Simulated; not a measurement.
Values are calculated unless marked as measured or tabulated.
Species: Bi3+. Configuration: [Xe] 4f14 5d9.5 6s2 6p0.5 (fractional occupations, a model configuration). Code: a radial shooting solver on a logarithmic mesh with Libxc functionals. Model: Dirac Kohn-Sham, PW91, spin-unpolarised, spherical densities, point nucleus; open shells are shared between the two j in proportion to 2j + 1.

Unscreened Slater integrals over Kohn-Sham orbitals (eV). Large and small components are both included. Empty in this configuration: 7s1/2.

integral,value
"F0(6p3/2,6p3/2)",9.7632
"F2(6p3/2,6p3/2)",5.3679
"F0(6p3/2,6p1/2)",10.194
"G2(6p3/2,6p1/2)",5.4315
"F0(6p3/2,6s1/2)",10.748
"G1(6p3/2,6s1/2)",6.4933
"F0(6p3/2,5d5/2)",11.894
"F2(6p3/2,5d5/2)",3.9287
"G1(6p3/2,5d5/2)",1.4346
"G3(6p3/2,5d5/2)",1.2746
"F0(6p3/2,7s1/2)",6.8871
"G1(6p3/2,7s1/2)",1.0151
"F0(6p1/2,6p1/2)",10.719
"F0(6p1/2,6s1/2)",11.408
"G1(6p1/2,6s1/2)",7.7235
"F0(6p1/2,5d5/2)",12.887
"G3(6p1/2,5d5/2)",1.8114
"F0(6p1/2,7s1/2)",7.0106
"G1(6p1/2,7s1/2)",0.74994
"F0(6s1/2,6s1/2)",12.305
"F0(6s1/2,5d5/2)",14.405
"G2(6s1/2,5d5/2)",3.1266
"F0(6s1/2,7s1/2)",7.1747
"G0(6s1/2,7s1/2)",0.44012
"F0(5d5/2,5d5/2)",20.051
"F2(5d5/2,5d5/2)",10.543
"F4(5d5/2,5d5/2)",7.0694
"F0(5d5/2,7s1/2)",7.6011
"G2(5d5/2,7s1/2)",0.46307
"F0(7s1/2,7s1/2)",5.8750

The calculation behind this needed 0.3 s of wall time on one thread (processor not recorded).
